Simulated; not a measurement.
PBE against PBE0 for [H9Si4]+. Each level is taken at its own relaxed geometries (where no basis is named, def2-TZVP; DFT functionals carry a dispersion term only where D3 is named).

The structure compared is the lowest at PBE0 among those that both levels reach and that pass the checks made (modes over 15 cm⁻¹, clear bonding, no singlet with degenerate open orbitals and, where defined, T1 under 0.022 for singlets or 0.03 for open shells and <S²> within 0.1 of the pure value). Its geometry at PBE0:

```xyz
13

Si    -0.6729     2.2647    -0.0685
Si    -0.0191     0.0027     0.0544
Si     2.2446    -0.5402     0.4209
Si    -1.5839    -1.7230    -0.3114
H     -0.5230     2.4800    -1.5336
H      0.2904     3.0653     0.7181
H     -2.0769     2.3783     0.3807
H      3.0829     0.5784    -0.0620
H      2.5266    -1.8422    -0.2216
H      2.2255    -0.6341     1.9068
H     -1.0879    -2.9422     0.3635
H     -1.4933    -1.8219    -1.7937
H     -2.9131    -1.2658     0.1466
```
Charge +1, spin multiplicity 1.

```csv
quantity,PBE,r2SCAN,B3LYP (VWN5),PBE0
triplet above singlet (kcal/mol),…,32.2,38.2,35.1
mean Si–H bond of the singlet (Å),…,1.482,1.478,1.482
mean Si–Si bond of the singlet (Å),…,2.350,2.376,2.357
highest mode of the singlet (cm⁻¹),…,2279,2283,2285
harmonic zero-point energy of the singlet (kcal/mol),…,46.36,46.84,46.59
```

Task: Estimate the withheld PBE values from the levels shown.

Result: 
- triplet above singlet (kcal/mol), PBE: 34.5
- mean Si–H bond of the singlet (Å), PBE: 1.492
- mean Si–Si bond of the singlet (Å), PBE: 2.361
- highest mode of the singlet (cm⁻¹), PBE: 2221
- harmonic zero-point energy of the singlet (kcal/mol), PBE: 44.99

PBE − PBE0: triplet above singlet (kcal/mol) -0.6; mean Si–H bond of the singlet (Å) +0.010; mean Si–Si bond of the singlet (Å) +0.003; highest mode of the singlet (cm⁻¹) -64; harmonic zero-point energy of the singlet (kcal/mol) -1.61.

Energy differences are electronic, without zero-point terms. Open shells are unrestricted. Singlets are unrestricted at PBE, r2SCAN, B3LYP (VWN5), PBE0. Only some starts were tried; other isomers or loose complexes may lie lower. Modes are matched by rank, not by symmetry. The multiplicity alone is fixed; the levels may sit in different spatial states. 

PBE0 is itself an approximate functional, so these are differences between two approximations. Differences are taken before rounding.
Like structures have the same bonds, angles within 12° and torsions within 30°; open shells and d-metal species must also agree within 0.045 Å and 12 % in the top mode, and such a diatomic may not be both longer by over 0.015 Å and stiffer by over 3 % at one level, to screen out the grossest mismatches of electronic state.
Bonds are judged by distance (1.2 times the sum of covalent radii, 1.32 for bridging hydrogen, 1.5 where pieces are held stiffly; atoms across a flat four-ring of two O, N, S or halogen bridges, and doubly bridged s-block atoms, are not joined).
